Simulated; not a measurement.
Geometry optimisation, DFT PBEsol, scalar-relativistic, plane waves, PAW.

The input (input.yaml):

```yaml
crystal:
  lattice:
    - [12.16, 0.0, 0.0]
    - [0.0, 8.598418, 0.0]
    - [0.0, 0.0, 19.448814]
  atoms:
    - { symbol: Sr, position: [0.25, 0.25, 0.051417] }
    - { symbol: Sr, position: [0.75, 0.25, 0.051417] }
    - { symbol: Sr, position: [0.25, 0.75, 0.051417] }
    - { symbol: Sr, position: [0.75, 0.75, 0.051417] }
    - { symbol: Sr, position: [0.0, 0.0, 0.1619433] }
    - { symbol: Sr, position: [0.5, 0.0, 0.1619433] }
    - { symbol: Sr, position: [0.0, 0.5, 0.1619433] }
    - { symbol: Sr, position: [0.5, 0.5, 0.1619433] }
    - { symbol: Sr, position: [0.25, 0.25, 0.2724695] }
    - { symbol: Sr, position: [0.75, 0.25, 0.2724695] }
    - { symbol: Sr, position: [0.25, 0.75, 0.2724695] }
    - { symbol: Sr, position: [0.75, 0.75, 0.2724695] }
    - { symbol: Sr, position: [0.0, 0.0, 0.3829958] }
    - { symbol: Sr, position: [0.5, 0.0, 0.3829958] }
    - { symbol: Sr, position: [0.0, 0.5, 0.3829958] }
    - { symbol: Sr, position: [0.5, 0.5, 0.3829958] }
    - { symbol: C, position: [0.7458456, 0.2714558, 0.4148743] }
    - { symbol: C, position: [0.7721738, 0.4179899, 0.4148743] }
    - { symbol: H, position: [0.7316689, 0.1925528, 0.456008] }
    - { symbol: H, position: [0.7863505, 0.4968929, 0.456008] }
basis:
  ecutwfc: 420.0
kpoints:
  mp_grid: { grid: [2, 2, 1] }
hamiltonian:
  xc: pbesol
scf:
  occupations: { method: fermi_dirac, width: 0.15 }
  lower_state_search: "off"
relax:
  f_tol: 0.03
  max_steps: 60
  adjacent_minimum: "off"
  constraints: [{ sites: [0, 1, 2, 3] }]
```

Run as:

```bash
$ dft run input.yaml --threads 4 --pin off --max-ram 10240MiB --backend cpu --events-out ev --progress --plain --runs-dir out
```

Q: Where does it end, and by what steps?

A: The run converged. The force dipped under the threshold on the way, but the program's further checks kept it going. Limits of this set-up: coarse k mesh, thin slab, slab without dipole correction, no dispersion correction for a molecule that may bind weakly, a typed lattice constant that wasn't relaxed here. After 24 steps the energy has fallen by 2.060 eV; H20 moved furthest, 1.36 Å. Parted: Sr11–Sr13 (4.30 → 5.29 Å), Sr11–Sr16 (4.30 → 5.33 Å). Joined: Sr13–Sr14 (6.08 → 4.33 Å), Sr13–C17 (3.92 → 2.77 Å), Sr13–C18 (4.58 → 2.71 Å), Sr14–C17 (3.84 → 2.52 Å), Sr14–H19 (3.56 → 2.46 Å), Sr15–Sr16 (6.08 → 4.32 Å).

```tsv
step	energy less start (eV)	largest force component (eV/Å)	accepted
0	0.0000	2.135	yes
1	-0.5058	1.344	yes
2	-0.8517	0.700	yes
3	-1.0821	1.118	yes
4	-1.2959	0.654	yes
5	-1.4547	0.338	yes
6	-1.5114	0.324	yes
7	-1.5725	0.266	yes
8	-1.6310	0.291	yes
9	-1.7125	0.347	yes
10	-1.8226	0.355	yes
11	-1.9353	0.332	yes
12	-2.0047	0.236	yes
13	-2.0293	0.372	yes
14	-2.0427	0.151	yes
15	-2.0499	0.059	yes
16	-2.0515	0.204	yes
17	-2.0567	0.009	yes
18	-2.0567	0.009	yes
19	-2.0577	0.019	yes
20	-2.0577	0.055	no
21	-2.0589	0.018	yes
22	-2.0591	0.034	yes
23	-2.0597	0.010	yes
24	-2.0597	0.010	yes
```

```xyz
20
Lattice="12.1600 0.0000 0.0000 0.0000 8.5984 0.0000 0.0000 0.0000 19.4488" Properties=species:S:1:pos:R:3
Sr 3.040 2.150 1.000
Sr 9.120 2.150 1.000
Sr 3.040 6.449 1.000
Sr 9.120 6.449 1.000
Sr 0.083 0.002 3.186
Sr 5.975 0.015 3.032
Sr 0.109 4.295 3.028
Sr 6.002 4.309 3.196
Sr 3.038 2.159 5.336
Sr 9.127 2.165 5.033
Sr 3.041 6.458 5.304
Sr 9.127 6.467 4.791
Sr -1.125 0.326 7.441
Sr 6.722 0.046 7.104
Sr -0.620 4.289 7.103
Sr 7.246 4.000 7.461
C 8.609 1.662 7.525
C 9.666 2.658 7.523
H 8.289 1.287 8.546
H 9.999 3.021 8.545
```

Whether the end is a true minimum wasn't checked by a vibrational analysis.

Time of the run: 2.5 min on 4 threads of Intel(R) Xeon(R) 6975P-C (Granite Rapids), on a shared host, peak memory 4 GiB.
